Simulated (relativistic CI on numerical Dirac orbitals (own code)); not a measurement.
**Electric-dipole transitions in Cf⁵⁵⁺**

These numbers are calculated, not measured: Dirac-Coulomb-Breit CI, orbitals from a KLI potential per configuration, model QED (radiative potential, 1s self-energy scaled to tabulated hydrogen-like ionisation energies), unscaled Slater integrals (own radial code, finite nucleus).

Configuration list (outside the closed core [Ar] 3d10): 4s²4p⁶4d⁷, 4s²4p⁶4d⁶4f, 4s²4p⁵4d⁸, 4s²4p⁵4d⁷4f, 4s4p⁶4d⁸, 4s4p⁶4d⁷4f, 4s²4p⁶4d⁶5s, 4s²4p⁶4d⁵4f5s, 4s²4p⁶4d⁶5p, 4s²4p⁵4d⁷5s, 4s²4p⁶4d⁶5f, 4p⁶4d⁸4f, 4s²4p⁶4d⁵5s5p, 4s²4p⁶4d⁶6s, 4s4p⁶4d⁷5s, 4p⁶4d⁹, 4p⁵4d¹⁰, 4p⁵4d⁹4f, 4s²4p⁶4d⁵5s², 4s²4p⁶4d⁴4f5s², 4s²4p⁵4d⁵4f5s², 4s4p⁶4d⁵4f5s², 4p⁶4d⁸5s, 4p⁵4d⁹5s, 4p⁵4d⁸4f5s, 4p⁶4d⁷5s², 4p⁶4d⁶4f5s², 4p⁵4d⁸5s², 4p⁵4d⁷4f5s². Double excitations out of closed p, d and f shells are left out; levels of such configurations are missing from the list, as are those of other unlisted configurations, and high levels can miss mixing partners.

| λ vac (Å) | Lower | Upper | A (s⁻¹) | gf | Branching (%) |
| --- | --- | --- | --- | --- | --- |
| 27.978 | 4s²4p⁶4d⁷ ⁴F9/2 [1] | 4s²4p⁶4d⁶4f ⁴D°7/2 [176] | 7.61e+12 | 7.14e+00 | 94.5 |
| 28.035 | 4s²4p⁶4d⁷ ²D5/2 [3] | 4s²4p⁶4d⁶4f ²P°3/2 [195] | 8.33e+12 | 3.93e+00 | 82.2 |
| 28.140 | 4s²4p⁶4d⁷ ⁴F9/2 [1] | 4s²4p⁶4d⁶4f ²G°9/2 [169] | 6.53e+12 | 7.75e+00 | 97.2 |
| 28.144 | 4s²4p⁶4d⁷ ²D5/2 [3] | 4s²4p⁶4d⁶4f ²D°5/2 [194] | 6.49e+12 | 4.63e+00 | 90.7 |
| 28.236 | 4s²4p⁶4d⁷ ²P3/2 [2] | 4s²4p⁶4d⁶4f ²P°3/2 [186] | 6.65e+12 | 3.18e+00 | 90.1 |
| 28.286 | 4s²4p⁶4d⁷ ⁴F9/2 [1] | 4s²4p⁶4d⁶4f ⁴F°9/2 [164] | 1.63e+12 | 1.96e+00 | 72.3 |
| 28.289 | 4s²4p⁶4d⁷ ²P3/2 [2] | 4s²4p⁶4d⁶4f ²D°5/2 [184] | 6.68e+12 | 4.81e+00 | 96.4 |
| 28.307 | 4s²4p⁶4d⁷ ²D5/2 [3] | 4s²4p⁶4d⁶4f ²F°7/2 [191] | 4.66e+12 | 4.48e+00 | 83.0 |
| 28.310 | 4s²4p⁶4d⁷ ⁴F9/2 [5] | 4s²4p⁶4d⁶4f ²G°9/2 [313] | 3.36e+12 | 4.04e+00 | 49.8 |
| 28.317 | 4s²4p⁶4d⁷ ⁴F9/2 [1] | 4s²4p⁶4d⁶4f ²H°11/2 [161] | 3.91e+12 | 5.64e+00 | 93.8 |
| 28.338 | 4s²4p⁶4d⁷ ²D5/2 [3] | 4s²4p⁶4d⁶4f ²F°7/2 [190] | 2.66e+12 | 2.56e+00 | 74.4 |
| 28.339 | 4s²4p⁶4d⁷ ²F5/2 [11] | 4s²4p⁶4d⁶4f ²G°7/2 [339] | 4.69e+12 | 4.51e+00 | 64.4 |
| 28.450 | 4s²4p⁶4d⁷ ⁴F9/2 [1] | 4s²4p⁶4d⁶4f ²H°11/2 [157] | 2.21e+12 | 3.22e+00 | 96.7 |
| 28.517 | 4s²4p⁶4d⁷ ²H11/2 [9] | 4s²4p⁶4d⁶4f ²I°13/2 [321] | 7.55e+12 | 1.29e+01 | 100.0 |
| 28.529 | 4s²4p⁶4d⁷ ⁴F7/2 [4] | 4s²4p⁶4d⁶4f ⁴G°9/2 [295] | 5.70e+12 | 6.96e+00 | 83.0 |
| 28.556 | 4s²4p⁶4d⁷ ²F7/2 [10] | 4s²4p⁶4d⁶4f ²H°9/2 [328] | 3.95e+12 | 4.83e+00 | 69.4 |
| 28.602 | 4s²4p⁶4d⁷ ⁴F9/2 [1] | 4s²4p⁶4d⁶4f ⁴G°11/2 [154] | 1.27e+12 | 1.88e+00 | 80.2 |
| 28.735 | 4s²4p⁶4d⁷ ⁴F9/2 [5] | 4s²4p⁶4d⁶4f ²H°11/2 [297] | 5.47e+12 | 8.13e+00 | 82.4 |
| 28.772 | 4s²4p⁶4d⁷ ²H9/2 [15] | 4s²4p⁶4d⁶4f ²I°11/2 [383] | 7.05e+12 | 1.05e+01 | 100.0 |
| 28.776 | 4s²4p⁶4d⁷ ²G7/2 [17] | 4s²4p⁶4d⁶4f ²H°9/2 [385] | 5.71e+12 | 7.09e+00 | 82.5 |

Terms are leading LS components. Brackets give the number of a level in order of energy, since labels repeat. The list gives strong lines, with weight on those to low levels, without lines whose two gauges differ by over a factor of 2.5, among the lowest 400 of 10512 levels, so that lines to higher ones, which can be the strongest, are missing. Levels whose partners in the same complex of configurations lie outside the list can be far off, and so can their lines. Rates are taken at the computed energies, electric ones in the length gauge.

At this charge energies of transitions that change n are usually good to better than 1 %, and those within a shell (Δn = 0) to a few per cent.

LS names give the leading component of a level, which can be under half, so a name can repeat, a term be missing and a line seem to break the LS rules.

Cost: the calculation behind this needed 12 s on one thread of Arm Neoverse V2. The host was shared with other jobs.
